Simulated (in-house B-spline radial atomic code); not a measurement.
A calculation on Ge4+: its settings, and results tabulated from the run. Level of theory: scalar-relativistic (X2C) M06-L, spin-polarised, spherical fractional occupations, Fermi nucleus of rms radius 4.0742 fm; calculated with an all-electron radial atomic-structure program (B-spline basis).

Command:
```bash
python run_scf.py task.json out
```
Settings (nuclear radius in fm, mass in u):
```
Z                32
configuration    [Ar] 3d10
hamiltonian      x2c
method           m06l
spin_polarised   True
nucleus          fermi
rms_radius       4.0742
atomic_mass      73.92118
speed_of_light   137.035999084
```

Output (hartree, bohr):
```
 radial grid: 67 intervals, B-splines of order 8, outer radius 14.6809 bohr

 iter        energy (Eh)    residual
    1       -2094.923584    1.19e-01
    2       -2094.942328    7.59e-03
    3       -2094.943217    1.99e-03
    4       -2094.943248    7.94e-04
    5       -2094.943254    8.53e-05
    6       -2094.943254    9.51e-05
    7       -2094.943254    1.32e-05
    8       -2094.943254    5.53e-06
    9       -2094.943254    3.69e-06
   10       -2094.943254    3.73e-07
   11       -2094.943254    1.92e-07

 total energy                     -2094.94325
 kinetic                            2139.1106
 electron-nucleus                  -5005.5753
 Hartree                             850.5676
 exchange-correlation                -79.0463

 orbital      occ     eigenvalue          <r>       <r^2>       <1/r>       r_max
 1s up      1.000      -405.2096    0.0466222  0.00293842     33.0262     0.03035
 1s down    1.000      -405.2096    0.0466222  0.00293842     33.0262     0.03035
 2s up      1.000       -52.6902     0.209201   0.0517102     7.24076      0.1757
 2s down    1.000       -52.6902     0.209201   0.0517102     7.24076      0.1757
 2p up      3.000       -46.1500      0.18354   0.0412828     6.97641      0.1414
 2p down    3.000       -46.1500      0.18354   0.0412828     6.97641      0.1414
 3s up      1.000        -8.2165     0.621336    0.444463     2.30516      0.5429
 3s down    1.000        -8.2165     0.621336    0.444463     2.30516      0.5429
 3p up      3.000        -6.1807     0.644153    0.486619     2.13217      0.5452
 3p down    3.000        -6.1807     0.644153    0.486619     2.13217      0.5452
 3d up      5.000        -2.8803     0.712735     0.63574     1.80613      0.5088
 3d down    5.000        -2.8803     0.712735     0.63574     1.80613      0.5088
```


States collapsed into the nucleus by a negative tau potential were left out of the aufbau.

One-electron X2C: radii and densities carry no picture-change correction, so inner-shell <1/r> comes out high (for 1s by about 2 % at Z = 33, 5 % at 54, 10 % at 75, 30 % at 118) and <r> low.

The calculation behind this took 0.22 s (wall time) on one thread (processor not recorded).
